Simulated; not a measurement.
`ClC1=CCB1` + H₂ → `B1C=CC1` + HCl at 700 K and 1 bar (hydrogenolysis of a C–Cl bond).

Program: an electronic-structure code. Geometries: PBE0-D4/def2-TZVP. ΔE: electronic, gas phase. CCSD(T)/CBS is the MP2 limit (def2-TZVPP, def2-QZVPP) plus CCSD(T) − MP2 in def2-TZVPP, frozen cores. This one scheme is used for every species.

| species | CCSD(T)/CBS energy (Eh) | H − E (kJ/mol) | S (J/(mol·K)) |
| --- | --- | --- | --- |
| `ClC1=CCB1` | -601.07703 | 225.1 | 392.7 |
| H₂ | -1.17544 | 46.8 | 155.3 |
| `B1C=CC1` | -141.89978 | 240.5 | 349.7 |
| HCl | -460.38127 | 38.4 | 211.8 |

H − E and S are ideal-gas, rigid-rotor, harmonic terms from PBE0-D4/def2-TZVP, for one conformer and one mirror image of each species. For small species the MP2-based limit differs from directly extrapolated CCSD(T) by up to some mEh (0.8 for H₂); such offsets cancel only in part. 1 Eh = 2625.50 kJ/mol, R = 8.31446 J/(mol·K).

By hand: ΔE, ΔH, ΔS and ΔG.

ΔE = (-141.89978) + (-460.38127) − (-601.07703) − (-1.17544) = -0.02858 Eh = -75.0 kJ/mol. Δ(H − E) = 240.5 + 38.4 − 225.1 − 46.8 = 7.0, so ΔH = -68.0 kJ/mol. ΔS = 349.7 + 211.8 − 392.7 − 155.3 = 13.5 J/(mol·K). ΔG = -68.0 − 700 × (13.5)/1000 = -77.5 kJ/mol.

By hand: the equilibrium constant, and the temperature at which ΔG would vanish if ΔH and ΔS stayed fixed.

log₁₀ K = −ΔG/(RT ln 10) = 5.8. ΔH and −TΔS have one sign here, so there is no such temperature.

The number of gas molecules stays the same, so ΔS is small and ΔH decides. A doubt of 5 kJ/mol in ΔE shifts log₁₀ K by 0.4 here. Other conformers and mirror images would add mixing entropy, several J/(mol·K) or more a flexible species. These are equilibria of isolated gas molecules and say nothing of rates. Largest T1 diagnostic: 0.011 (customary marks: 0.02 for closed shells, 0.045 for open ones).

Wall times of runs on species here (2 to 9 atoms): CCSD(T)/def2-QZVPP single point (2 runs), 0.15 to 0.95 s each; PBE0-D4/def2-TZVPP single point (4 runs), 0.05 to 4.7 s each; PBE0-D4/def2-TZVP relaxation (4 runs), 0.15 to 40 s each; CCSD(T)/def2-TZVPP single point (4 runs), 0.1 s to 2.1 min each; MP2/def2-QZVPP single point (2 runs), 21 to 34 s each; PBE0-D4/def2-TZVP vibrational analysis (4 runs), 0.15 s to 3.2 min each. They ran on 2 threads of Arm Neoverse V1 (where recorded). Some hosts were shared, and the program was a development build.
